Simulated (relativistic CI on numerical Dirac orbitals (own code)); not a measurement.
## What each ingredient does to the levels of Md⁶¹⁺

Base calculation: Dirac-Coulomb-Breit CI, orbitals from a KLI potential per configuration, model QED (radiative potential, 1s self-energy scaled to tabulated hydrogen-like ionisation energies), unscaled Slater integrals.

Configuration list (outside the closed core [Ar] 3d10): 4s2 4p6 4d4, 4s2 4p6 4d3 4f, 4s2 4p5 4d5, 4s 4p6 4d5, 4s 4p6 4d4 4f, 4s2 4p6 4d2 4f 5s, 4s2 4p6 4d3 5s, 4s2 4p6 4d3 5p, 4s2 4p6 4d3 5d, 4s2 4p6 4d2 5s 5p, 4s2 4p6 4d3 5g, 4p6 4d6, 4p5 4d7, 4s2 4p6 4d2 5s2, 4s2 4p6 4d 4f 5s2, 4s 4p6 4d2 4f 5s2, 4s2 4p6 4d 5s2 5p. Double excitations out of closed p, d and f shells are left out; levels of such configurations are missing from the list, as are those of other unlisted configurations, and high levels can miss mixing partners.

Variants: (1) configuration mixing switched off; (2) one mean potential for all configurations. Shifts of the energy above 4s2 4p6 4d4 3P_0, in cm⁻¹, for the lowest level and the first level of each name with at least 55 % of one term (blank where a level changes its place among those of its configuration and J or its character, or is not in the variant):

```json
{"Level": "4s2 4p6 4d4 3P_0", "Base": "0", "Δ(1)": "0", "Δ(2)": "0"}
{"Level": "4s2 4p6 4d4 5D_0", "Base": "1463725", "Δ(1)": "-92", "Δ(2)": "+38"}
{"Level": "4s2 4p6 4d4 3H_5", "Base": "1510832", "Δ(1)": "-1033", "Δ(2)": "+37"}
{"Level": "4s2 4p6 4d4 1I_6", "Base": "1528882", "Δ(1)": "-1392", "Δ(2)": "+37"}
{"Level": "4s2 4p6 4d4 1S_0", "Base": "1817452", "Δ(1)": "+2683", "Δ(2)": "+34"}
{"Level": "4s2 4p6 4d4 3G_5", "Base": "2279214", "Δ(1)": "-445", "Δ(2)": "+56"}
{"Level": "4s2 4p6 4d4 3H_6", "Base": "2283424", "Δ(1)": "-1438", "Δ(2)": "+56"}
{"Level": "4s2 4p6 4d4 3P_1", "Base": "2402842", "Δ(1)": "+1979", "Δ(2)": "+53"}
{"Level": "4s2 4p6 4d4 1G_4", "Base": "2408120", "Δ(1)": "+658", "Δ(2)": "+54"}
```

At this charge energies of transitions that change n are usually good to better than 1 %, and those within a shell (Δn = 0) to a few per cent.

Ionisation energy from the two ground configurations alone: base 4108.97 eV. The NIST ASD value (theoretical) is 4109 eV.

LS names give the leading component of a level, which can be under half, so a name can repeat, a term be missing and a line seem to break the LS rules.

Run times: 3 timed runs behind this needed 0.94 to 1.3 s of wall time each, on one thread of Intel Xeon 6975P-C (Granite Rapids). The hosts were shared with other jobs.
